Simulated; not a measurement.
Nudged elastic band run: AlClH4SSi

Input file:

```yaml
crystal:
  periodic: [false, false, false]
  atoms:
    - { symbol: Si, position_ang: [-0.711645, 1.361946, 0.076505] }
    - { symbol: S, position_ang: [-0.830072, -0.495743, -1.014368] }
    - { symbol: Al, position_ang: [0.806929, -1.623117, -0.136532] }
    - { symbol: Cl, position_ang: [1.107949, -3.548972, -0.91065] }
    - { symbol: H, position_ang: [0.051726, 1.183561, 1.343278] }
    - { symbol: H, position_ang: [-2.100713, 1.79113, 0.384657] }
    - { symbol: H, position_ang: [-0.047719, 2.402548, -0.754602] }
    - { symbol: H, position_ang: [1.723556, -1.071353, 1.011713] }
basis:
  gaussian: { orbitals: def2-SVP }
hamiltonian:
  xc: r2scanh
  dispersion: d4
neb:
  order_check: false
  images: 9
  f_tol: 0.05
  max_iterations: 55
  final_atoms:
    - { symbol: Si, position_ang: [-0.79453417, 1.28115268, 0.34327044] }
    - { symbol: S, position_ang: [-1.1149121, -0.83322368, 0.06415661] }
    - { symbol: Al, position_ang: [0.88641522, -1.53959562, -0.40284891] }
    - { symbol: Cl, position_ang: [1.0648272, -3.6011236, -0.74764781] }
    - { symbol: H, position_ang: [-1.33016371, 1.66793733, 1.67539314] }
    - { symbol: H, position_ang: [-1.51950256, 2.03120845, -0.71720546] }
    - { symbol: H, position_ang: [0.65817661, 1.60593018, 0.27391487] }
    - { symbol: H, position_ang: [2.14970451, -0.61228573, -0.48903186] }
  initial_path:
    images:
      - { positions_ang: [[-0.711645, 1.361946, 0.076505], [-0.830072, -0.495743, -1.014368], [0.806929, -1.623117, -0.136532], [1.107949, -3.548972, -0.91065], [0.051726, 1.183561, 1.343278], [-2.100713, 1.79113, 0.384657], [-0.047719, 2.402548, -0.754602], [1.723556, -1.071353, 1.011713]] }
      - { positions_ang: [[-0.6944437, 1.37041503, 0.07949854], [-0.91492806, -0.52941599, -0.78721554], [0.76383045, -1.66322364, -0.12621116], [1.37420274, -3.0442492, -0.78378138], [0.09438018, 1.27729434, 1.31877352], [-2.05908226, 1.8536112, 0.35012151], [-0.02626997, 2.26072244, -0.83675519], [1.46232162, -1.52515417, 0.7855707]] }
      - { positions_ang: [[-0.6772424, 1.37888407, 0.08249209], [-0.99978413, -0.56308899, -0.56006309], [0.7207319, -1.70333028, -0.11589031], [1.64045649, -2.53952639, -0.65691275], [0.13703435, 1.37102768, 1.29426904], [-2.01745151, 1.91609239, 0.31558602], [-0.00482094, 2.11889688, -0.91890839], [1.20108724, -1.97895534, 0.55942839]] }
      - { positions_ang: [[-0.66004109, 1.3873531, 0.08548563], [-1.08464019, -0.59676198, -0.33291063], [0.67763334, -1.74343693, -0.10556947], [1.90671023, -2.03480359, -0.53004413], [0.17968853, 1.46476102, 1.26976456], [-1.97582077, 1.97857359, 0.28105054], [0.01662809, 1.97707131, -1.00106158], [0.93985286, -2.43275651, 0.33328609]] }
      - { positions_ang: [[-0.64283979, 1.39582213, 0.08847918], [-1.16949625, -0.63043498, -0.10575818], [0.63453479, -1.78354357, -0.09524862], [2.17296398, -1.53008079, -0.40317551], [0.2223427, 1.55849436, 1.24526008], [-1.93419003, 2.04105478, 0.24651505], [0.03807713, 1.83524575, -1.08321478], [0.67861848, -2.88655769, 0.10714379]] }
      - { positions_ang: [[-0.62563849, 1.40429116, 0.09147272], [-1.25435232, -0.66410797, 0.12139428], [0.59143624, -1.82365021, -0.08492778], [2.43921772, -1.02535799, -0.27630688], [0.26499688, 1.6522277, 1.22075559], [-1.89255929, 2.10353598, 0.21197956], [0.05952616, 1.69342019, -1.16536797], [0.4173841, -3.34035886, -0.11899852]] }
      - { positions_ang: [[-0.65941763, 1.37966347, 0.14183226], [-1.22646427, -0.69793111, 0.10994674], [0.65043203, -1.76683929, -0.148512], [2.16433961, -1.54051111, -0.37057507], [-0.05403524, 1.65536962, 1.3116831], [-1.81794794, 2.08907047, 0.02614256], [0.17925625, 1.67592219, -0.8775114], [0.76384819, -2.79474423, -0.19300519]] }
      - { positions_ang: [[-0.69319676, 1.35503577, 0.19219181], [-1.19857623, -0.73175426, 0.09849921], [0.70942783, -1.71002837, -0.21209623], [1.88946151, -2.05566423, -0.46484326], [-0.37306736, 1.65851155, 1.40261061], [-1.7433366, 2.07460497, -0.15969445], [0.29898634, 1.65842418, -0.58965484], [1.11031227, -2.2491296, -0.26701186]] }
      - { positions_ang: [[-0.7269759, 1.33040807, 0.24255135], [-1.17068819, -0.7655774, 0.08705167], [0.76842363, -1.65321746, -0.27568046], [1.61458341, -2.57081736, -0.55911144], [-0.69209948, 1.66165347, 1.49353812], [-1.66872525, 2.06013946, -0.34553145], [0.41871643, 1.64092618, -0.30179827], [1.45677635, -1.70351498, -0.34101853]] }
      - { positions_ang: [[-0.76075504, 1.30578038, 0.29291089], [-1.14280014, -0.79940054, 0.07560414], [0.82741942, -1.59640654, -0.33926468], [1.3397053, -3.08597048, -0.65337963], [-1.01113159, 1.6647954, 1.58446563], [-1.5941139, 2.04567395, -0.53136845], [0.53844652, 1.62342818, -0.0139417], [1.80324043, -1.15790035, -0.41502519]] }
      - { positions_ang: [[-0.79453417, 1.28115268, 0.34327044], [-1.1149121, -0.83322368, 0.06415661], [0.88641522, -1.53959562, -0.40284891], [1.0648272, -3.6011236, -0.74764781], [-1.33016371, 1.66793733, 1.67539314], [-1.51950256, 2.03120845, -0.71720546], [0.65817661, 1.60593018, 0.27391487], [2.14970451, -0.61228573, -0.48903186]] }
```

Run as:

```bash
$ dft run input.yaml --threads 2 --pin off --max-ram 3072MiB --backend cpu --events-out ev --progress --plain --runs-dir out
```

Output, in part (warnings, iteration lines):

```
NEB end point (image 0): max|allowed force component| = 9.645e-3 eV/Å (the criterion of neb.relax_end_points is 1.000e-2)
NEB end point (image 10): max|allowed force component| = 9.086e-3 eV/Å (the criterion of neb.relax_end_points is 1.000e-2)
NEB iter   1: max|band force component| = 1.715e2 eV/Å  barrier→ = 68.6866 eV  barrier← = 68.6863 eV  Δτ_max = 0.1983 Å  (272 SCF iters)
NEB iter   2: max|band force component| = 1.130e2 eV/Å  barrier→ = 47.6877 eV  barrier← = 47.6874 eV  Δτ_max = 0.1976 Å  (283 SCF iters)
NEB iter   3: max|band force component| = 5.179e1 eV/Å  barrier→ = 26.9117 eV  barrier← = 26.9114 eV  Δτ_max = 0.1988 Å  (264 SCF iters)
NEB iter   4: max|band force component| = 2.492e1 eV/Å  barrier→ = 16.7183 eV  barrier← = 16.7180 eV  Δτ_max = 0.1930 Å  (261 SCF iters)
NEB iter   5: max|band force component| = 1.758e1 eV/Å  barrier→ = 12.4877 eV  barrier← = 12.4874 eV  Δτ_max = 0.1995 Å  (254 SCF iters)
NEB iter   6: max|band force component| = 7.926e0 eV/Å  barrier→ = 7.4860 eV  barrier← = 7.4857 eV  Δτ_max = 0.1980 Å  (254 SCF iters)
NEB iter   7: max|band force component| = 5.844e0 eV/Å  barrier→ = 5.9765 eV  barrier← = 5.9762 eV  Δτ_max = 0.1964 Å  (248 SCF iters)
NEB iter   8: max|band force component| = 3.790e0 eV/Å  barrier→ = 4.2163 eV  barrier← = 4.2160 eV  Δτ_max = 0.2000 Å  (249 SCF iters)
NEB iter   9: max|band force component| = 1.717e0 eV/Å  barrier→ = 3.3194 eV  barrier← = 3.3191 eV  Δτ_max = 0.2000 Å  (244 SCF iters)
NEB iter  10: max|band force component| = 1.244e0 eV/Å  barrier→ = 3.2725 eV  barrier← = 3.2722 eV  Δτ_max = 0.2000 Å  (243 SCF iters)
NEB iter  11: max|band force component| = 1.115e1 eV/Å  barrier→ = 4.1616 eV  barrier← = 4.1613 eV  Δτ_max = 0.0996 Å  (245 SCF iters)
NEB iter  12: max|band force component| = 7.693e0 eV/Å  barrier→ = 3.5886 eV  barrier← = 3.5883 eV  Δτ_max = 0.1977 Å  (244 SCF iters)
NEB iter  13: max|band force component| = 2.781e0 eV/Å  barrier→ = 2.9394 eV  barrier← = 2.9391 eV  Δτ_max = 0.1994 Å  (240 SCF iters)
NEB iter  14: max|band force component| = 1.282e0 eV/Å  barrier→ = 2.8015 eV  barrier← = 2.8012 eV  Δτ_max = 0.2000 Å  (240 SCF iters)
NEB iter  15: max|band force component| = 7.774e-1 eV/Å  barrier→ = 2.7624 eV  barrier← = 2.7621 eV  Δτ_max = 0.2000 Å  (239 SCF iters)
NEB iter  16: max|band force component| = 1.180e0 eV/Å  barrier→ = 2.7214 eV  barrier← = 2.7211 eV  Δτ_max = 0.1006 Å  (240 SCF iters)
NEB iter  17: max|band force component| = 2.425e-1 eV/Å  barrier→ = 2.6790 eV  barrier← = 2.6787 eV  CI = image 7  Δτ_max = 0.1954 Å  (240 SCF iters)
NEB iter  18: max|band force component| = 5.209e-1 eV/Å  barrier→ = 2.6648 eV  barrier← = 2.6645 eV  CI = image 7  Δτ_max = 0.1003 Å  (240 SCF iters)
NEB iter  19: max|band force component| = 1.864e-1 eV/Å  barrier→ = 2.6609 eV  barrier← = 2.6606 eV  CI = image 7  Δτ_max = 0.1971 Å  (236 SCF iters)
NEB iter  20: max|band force component| = 1.155e-1 eV/Å  barrier→ = 2.6492 eV  barrier← = 2.6489 eV  CI = image 7  Δτ_max = 0.1004 Å  (238 SCF iters)
NEB iter  21: max|band force component| = 1.840e-1 eV/Å  barrier→ = 2.6437 eV  barrier← = 2.6434 eV  CI = image 7  Δτ_max = 0.0501 Å  (239 SCF iters)
NEB iter  22: max|band force component| = 1.736e-1 eV/Å  barrier→ = 2.6424 eV  barrier← = 2.6421 eV  CI = image 7  Δτ_max = 0.1003 Å  (241 SCF iters)
NEB iter  23: max|band force component| = 3.593e-1 eV/Å  barrier→ = 2.6531 eV  barrier← = 2.6528 eV  CI = image 7  Δτ_max = 0.0500 Å  (238 SCF iters)
NEB iter  24: max|band force component| = 3.767e-1 eV/Å  barrier→ = 2.6509 eV  barrier← = 2.6506 eV  CI = image 7  Δτ_max = 0.0998 Å  (237 SCF iters)
NEB iter  25: max|band force component| = 5.930e-1 eV/Å  barrier→ = 2.6450 eV  barrier← = 2.6447 eV  CI = image 7  Δτ_max = 0.1994 Å  (234 SCF iters)
NEB iter  26: max|band force component| = 4.283e-1 eV/Å  barrier→ = 2.6326 eV  barrier← = 2.6323 eV  CI = image 7  Δτ_max = 0.1999 Å  (240 SCF iters)
NEB iter  27: max|band force component| = 3.728e-1 eV/Å  barrier→ = 2.6298 eV  barrier← = 2.6295 eV  CI = image 7  Δτ_max = 0.1005 Å  (240 SCF iters)
NEB iter  28: max|band force component| = 4.076e-1 eV/Å  barrier→ = 2.6311 eV  barrier← = 2.6308 eV  CI = image 7  Δτ_max = 0.2000 Å  (242 SCF iters)
NEB iter  29: max|band force component| = 8.994e-1 eV/Å  barrier→ = 2.6700 eV  barrier← = 2.6697 eV  CI = image 7  Δτ_max = 0.2000 Å  (243 SCF iters)
NEB iter  30: max|band force component| = 4.938e-1 eV/Å  barrier→ = 2.6538 eV  barrier← = 2.6534 eV  CI = image 7  Δτ_max = 0.2000 Å  (239 SCF iters)
NEB iter  31: max|band force component| = 2.142e-1 eV/Å  barrier→ = 2.6272 eV  barrier← = 2.6269 eV  CI = image 7  Δτ_max = 0.1000 Å  (240 SCF iters)
NEB iter  32: max|band force component| = 2.023e-1 eV/Å  barrier→ = 2.6153 eV  barrier← = 2.6150 eV  CI = image 7  Δτ_max = 0.2000 Å  (241 SCF iters)
NEB iter  33: max|band force component| = 4.323e-1 eV/Å  barrier→ = 2.6754 eV  barrier← = 2.6751 eV  CI = image 7  Δτ_max = 0.0985 Å  (241 SCF iters)
NEB iter  34: max|band force component| = 3.569e-1 eV/Å  barrier→ = 2.6351 eV  barrier← = 2.6348 eV  CI = image 7  Δτ_max = 0.0502 Å  (242 SCF iters)
NEB iter  35: max|band force component| = 2.511e-1 eV/Å  barrier→ = 2.6270 eV  barrier← = 2.6267 eV  CI = image 7  Δτ_max = 0.1003 Å  (241 SCF iters)
NEB iter  36: max|band force component| = 4.864e-1 eV/Å  barrier→ = 2.6160 eV  barrier← = 2.6157 eV  CI = image 7  Δτ_max = 0.1006 Å  (239 SCF iters)
NEB iter  37: max|band force component| = 1.243e0 eV/Å  barrier→ = 2.6636 eV  barrier← = 2.6633 eV  CI = image 7  Δτ_max = 0.1009 Å  (237 SCF iters)
NEB iter  38: max|band force component| = 1.400e0 eV/Å  barrier→ = 2.6876 eV  barrier← = 2.6873 eV  CI = image 7  Δτ_max = 0.2000 Å  (235 SCF iters)
NEB iter  39: max|band force component| = 1.546e0 eV/Å  barrier→ = 2.7451 eV  barrier← = 2.7448 eV  CI = image 7  Δτ_max = 0.2000 Å  (238 SCF iters)
NEB iter  40: max|band force component| = 1.055e0 eV/Å  barrier→ = 2.6551 eV  barrier← = 2.6548 eV  CI = image 7  Δτ_max = 0.2000 Å  (240 SCF iters)
NEB iter  41: max|band force component| = 1.406e0 eV/Å  barrier→ = 2.7230 eV  barrier← = 2.7227 eV  CI = image 7  Δτ_max = 0.2000 Å  (237 SCF iters)
NEB iter  42: max|band force component| = 1.398e0 eV/Å  barrier→ = 2.7040 eV  barrier← = 2.7037 eV  CI = image 7  Δτ_max = 0.1990 Å  (241 SCF iters)
NEB iter  43: max|band force component| = 1.700e0 eV/Å  barrier→ = 2.6679 eV  barrier← = 2.6676 eV  CI = image 7  Δτ_max = 0.2000 Å  (242 SCF iters)
NEB iter  44: max|band force component| = 1.557e0 eV/Å  barrier→ = 2.6578 eV  barrier← = 2.6575 eV  CI = image 7  Δτ_max = 0.2000 Å  (239 SCF iters)
NEB iter  45: max|band force component| = 1.375e0 eV/Å  barrier→ = 2.6681 eV  barrier← = 2.6678 eV  CI = image 7  Δτ_max = 0.2000 Å  (239 SCF iters)
NEB iter  46: max|band force component| = 1.508e0 eV/Å  barrier→ = 2.6670 eV  barrier← = 2.6667 eV  CI = image 7  Δτ_max = 0.2000 Å  (241 SCF iters)
NEB iter  47: max|band force component| = 1.769e0 eV/Å  barrier→ = 2.6008 eV  barrier← = 2.6005 eV  CI = image 7  Δτ_max = 0.1999 Å  (242 SCF iters)
NEB iter  48: max|band force component| = 1.644e0 eV/Å  barrier→ = 2.5795 eV  barrier← = 2.5792 eV  CI = image 7  Δτ_max = 0.2000 Å  (238 SCF iters)
NEB iter  49: max|band force component| = 1.665e0 eV/Å  barrier→ = 2.5791 eV  barrier← = 2.5788 eV  CI = image 7  Δτ_max = 0.2000 Å  (242 SCF iters)
NEB iter  50: max|band force component| = 1.605e0 eV/Å  barrier→ = 2.5879 eV  barrier← = 2.5876 eV  CI = image 7  Δτ_max = 0.1971 Å  (240 SCF iters)
NEB iter  51: max|band force component| = 1.818e0 eV/Å  barrier→ = 2.5928 eV  barrier← = 2.5925 eV  CI = image 7  Δτ_max = 0.1999 Å  (239 SCF iters)
NEB iter  52: max|band force component| = 2.539e0 eV/Å  barrier→ = 2.5889 eV  barrier← = 2.5886 eV  CI = image 7  Δτ_max = 0.2000 Å  (239 SCF iters)
NEB iter  53: max|band force component| = 3.603e0 eV/Å  barrier→ = 2.5850 eV  barrier← = 2.5847 eV  CI = image 7  Δτ_max = 0.2000 Å  (240 SCF iters)
NEB iter  54: max|band force component| = 4.329e0 eV/Å  barrier→ = 2.5795 eV  barrier← = 2.5792 eV  CI = image 7  Δτ_max = 0.2000 Å  (241 SCF iters)
NEB iter  55: max|band force component| = 4.758e0 eV/Å  barrier→ = 2.5769 eV  barrier← = 2.5766 eV  CI = image 7  Δτ_max = 0.2000 Å  (240 SCF iters)
Error: NEB band did not converge after 55 iterations: max|band force component| = 4.76e0 eV/Å (threshold 5.0e-2); raise `neb.max_iterations` in a new run, which can start from the last band evaluated (`neb.initial_path`, with `crystal.atoms` and `neb.final_atoms` set to its first and last images), …
```

It did not converge within its limit. The band didn't meet its force threshold, so its energies are provisional: the largest band force was still 4.76 eV/Å, and over the last iterations the top stayed at 2.58 eV. Neighbouring images lie up to 3.4 Å apart, so the band is torn or far too coarse.

Final band (atoms are numbered from 1 in the order of the input):

```
image  path coordinate (Å)  energy (kJ/mol)  dihedral H7–Si1–S2–Al3 (°)
    0                 0.00              0.0                         101
    1                 1.22            176.8                         137
    2                 3.56             67.8                          62
    3                 6.69              3.0                         160
    4                 9.83             11.2                         129
    5                12.95             50.1                          11
    6                15.27             54.8                          72
    7                17.62            248.6                         117
    8                21.01             15.5                          25
    9                24.43              2.9                          95
   10                27.84              0.0                          -5
```

Run time: 21 min on 2 threads of Intel(R) Xeon(R) Platinum 8375C CPU @ 2.90GHz (Ice Lake), on a shared host, peak memory 0.25 GiB.
